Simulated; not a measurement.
The numbers below are computed, except where a source is named.
Species: the rhodium ion Rh+. Configuration: [Ar] 3d10 4s1.75 4p6 4d8 5p0.25 (fractional occupations, a model configuration). Code: a radial shooting solver on a logarithmic mesh with Libxc functionals. Model: scalar-relativistic Kohn-Sham, HCTH/407, spin-unpolarised, spherical densities, finite nucleus; Fermi nuclear charge, rms radius 4.4945 fm.

Radial electron density D(r) = 4 pi r^2 rho(r):

| r (bohr) | D(r) (e/bohr) |
|---|---|
| 0.003664 | 9.703 |
| 0.004926 | 15.15 |
| 0.006623 | 22.75 |
| 0.008904 | 32.44 |
| 0.01197 | 43.17 |
| 0.0161 | 52.53 |
| 0.02164 | 57.20 |
| 0.02933 | 55.20 |
| 0.03943 | 50.04 |
| 0.05301 | 50.44 |
| 0.07127 | 61.17 |
| 0.09583 | 71.61 |
| 0.1288 | 65.29 |
| 0.1732 | 49.63 |
| 0.2348 | 49.95 |
| 0.3156 | 56.65 |
| 0.4243 | 41.05 |
| 0.5705 | 18.92 |
| 0.767 | 14.65 |
| 1.031 | 15.29 |
| 1.387 | 9.728 |
| 1.879 | 3.902 |
| 2.526 | 1.221 |
| 3.397 | 0.3307 |
| 4.567 | 0.08921 |
| 6.14 | 0.02055 |
| 8.255 | 0.002194 |

D(r) has 4 maxima, at r = 0.0229, 0.101, 0.308, 0.937 bohr, and minima at 0.0455, 0.200, 0.708 bohr, inside which lie 2.01, 11.16, 29.04 electrons.

Run time: the run behind this took 0.2 s of wall time on one thread (processor not recorded).
